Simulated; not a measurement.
Two isomers of C2H7ClGe: A = `[CH3][GeH]([CH3])[Cl]`, B = `C[CH2][GeH2][Cl]`.

Gas-phase electronic energies from the program, PBE0-D4/def2-TZVP geometries. CCSD(T)/CBS is the MP2 limit (def2-TZVPP, def2-QZVPP) plus CCSD(T) − MP2 in def2-TZVPP, frozen cores. DFT in def2-TZVPP. B3LYP here is the variant with VWN-RPA as its local correlation; programs differ in this. For Ge outer-core shells are correlated without core-valence functions, which leaves a few kJ/mol of doubt a bond. Scalar relativity is left out up to krypton. Each species was taken in one conformer, which may not be the lowest.

Question: Which is lower in electronic energy at CCSD(T)/CBS, and by how much? (Estimate.)

Answer: Computed: A, by 11.4 kcal/mol.

Question: Give E(B) − E(A) in kcal/mol with PBE0-D4, B3LYP-D4, PBE-D4, r2SCAN-D4, B2PLYP, MP2/def2-TZVPP, CCSD/def2-TZVPP. (An estimate is asked.)

Answer: Computed: PBE0-D4 11.0, B3LYP-D4 11.1, PBE-D4 10.9, r2SCAN-D4 11.8, B2PLYP 11.6, MP2/def2-TZVPP 12.5, CCSD/def2-TZVPP 11.7. None reverses the order clearly.

Question: Does the order hold for the free energy at 298.15 K (harmonic terms from PBE0-D4)? (An estimate is asked.)

Answer: the program gave: Yes: G(B) − G(A) = +11.6 kcal/mol, for one conformer each.

Largest T1 diagnostic: 0.010.

In def2-TZVPP, CCSD(T) changes the Hartree–Fock value by +1.0 kcal/mol (the triples alone add +0.1 kcal/mol) and MP2 changes it by +1.7 kcal/mol. At CCSD(T), def2-SVP lies −3.5 kcal/mol from the extrapolated value and def2-TZVPP +0.4 kcal/mol.

Wall times of runs on species here (11 atoms): PBE-D4/def2-TZVPP single point (2 runs), 2.2 to 2.4 s each; r2SCAN-D4/def2-TZVPP single point (2 runs), 4.3 to 4.8 s each; PBE0-D4/def2-TZVP relaxation (2 runs), 15 to 18 s each; CCSD(T)/def2-TZVPP single point (2 runs), 2.5 to 2.7 min each. They ran on 4 threads of Arm Neoverse V2 (where recorded). Some hosts were shared with other jobs. The program was a development build.
